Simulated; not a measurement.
Be(iPr)2 (C6H14Be), 21 atoms. Hardware: 4 threads of Intel Xeon 6975P-C on a shared host.

Correlated methods freeze 6 core orbitals.

(1) How many basis functions does each of these runs have, and roughly what does it cost? PBE-D4/def2-TZVP, charge 0 singlet, energy and forces, from earlier orbitals; CAM-B3LYP-D4/def2-TZVP, charge 0 singlet, energy, from earlier orbitals; MP2/def2-TZVP, charge 0 singlet, energy, from earlier orbitals; PBE0-D4/def2-TZVP, charge 0 singlet, energy, from earlier orbitals; CCSD(T)/def2-SVP, charge 0 singlet, energy, from earlier orbitals; HF/STO-3G, charge 0 singlet, energy; PBE-D4/def2-SVP, charge 0 singlet, relaxation, 5 steps; PBE0-D4/def2-SVP, charge 0 singlet, energy, from earlier orbitals; HF/def2-TZVP, charge 0 singlet, energy, from earlier orbitals; PBE-D4/def2-SVP, charge 0 singlet, energy, from earlier orbitals; r2SCAN0-D4/def2-TZVP, charge 0 singlet, energy, from earlier orbitals; r2SCAN-D4/def2-TZVP, charge 0 singlet, energy, from earlier orbitals.

Answers

(1) Other jobs shared the machine, so times can vary by a factor of up to 3. A dash marks memory too small to be measured apart from the calling script's.

| run | functions | fitting or Cholesky vectors | wall time | peak host memory (GiB) |
| --- | --- | --- | --- | --- |
| HF/STO-3G, charge 0 singlet, energy | 49 | 684 | 0.15 s | – |
| PBE-D4/def2-SVP, charge 0 singlet, energy, from earlier orbitals | 163 | 1894 | 0.95 s | – |
| PBE0-D4/def2-SVP, charge 0 singlet, energy, from earlier orbitals | 163 | 1894 | 1.2 s | – |
| HF/def2-TZVP, charge 0 singlet, energy, from earlier orbitals | 289 | 2174 | 1.6 s | 0.87 |
| PBE-D4/def2-TZVP, charge 0 singlet, energy and forces, from earlier orbitals | 289 | 1837 | 2.2 s | – |
| PBE0-D4/def2-TZVP, charge 0 singlet, energy, from earlier orbitals | 289 | 1837 | 2.8 s | 0.86 |
| MP2/def2-TZVP, charge 0 singlet, energy, from earlier orbitals | 289 | 2041 | 2.8 s | 0.86 |
| r2SCAN-D4/def2-TZVP, charge 0 singlet, energy, from earlier orbitals | 289 | 1837 | 2.8 s | – |
| CAM-B3LYP-D4/def2-TZVP, charge 0 singlet, energy, from earlier orbitals | 289 | 1837 | 3.1 s | 1 |
| r2SCAN0-D4/def2-TZVP, charge 0 singlet, energy, from earlier orbitals | 289 | 1837 | 3.3 s | 0.9 |
| PBE-D4/def2-SVP, charge 0 singlet, relaxation, 5 steps | 163 | 1894 | 4.2 s | – |
| CCSD(T)/def2-SVP, charge 0 singlet, energy, from earlier orbitals | 163 | 1748 | 14 s | 2 |
